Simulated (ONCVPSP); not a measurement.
# Lr: ONCV pseudisation with PBE, scalar-relativistic reference atom.

```
Element                 : Lr
Generator               : ONCVPSP 4.0.1
Type                    : optimised norm-conserving Vanderbilt (ONCV)
Functional              : PBE
Relativity              : scalar-relativistic
Frozen core             : [Xe] 4f14 5d10 5f14
Valence charge          : 11
Reference configuration : 6s2 6p6 6d1 (charge +2)
Partial waves           : 6s: rc 2.05 bohr, ncon 5, nbas 9, qcut 4.4 1/bohr, 2 projectors, debl 3.8 Ha; 6p: rc 1.60 bohr, ncon 4, nbas 9, qcut 5.9 1/bohr, 1 projector; 6d: rc 3.10 bohr, ncon 4, nbas 9, qcut 4.6 1/bohr, 2 projectors, debl 1.4 Ha
Local potential         : polynomial inside 1.10 bohr (lpopt 5, dvloc0 0 Ha)
Core correction         : none
```

In the s channel the program set the typed energies aside and used -3.161, 0.050 Ha.

Results:

```json
{
  "Cutoffs needed": "18 Ha and 94 Ha (the cutoffs (Ha) at which the residual kinetic energy of the hardest occupied pseudo-wave falls to 1 and 0.1 mHa per electron)",
  "Ghost test": "ghosts flagged at negative energy: s at -113.0 eV, p at -77.2 eV; GHOST(+) flagged for d at 239.3 eV; a true bound ghost makes a file unfit for plane-wave use",
  "Configuration tests": "1 of 4 tests not solved or not reliable"
}
```

Generation and tests took about 7 s on one core of a shared server CPU.
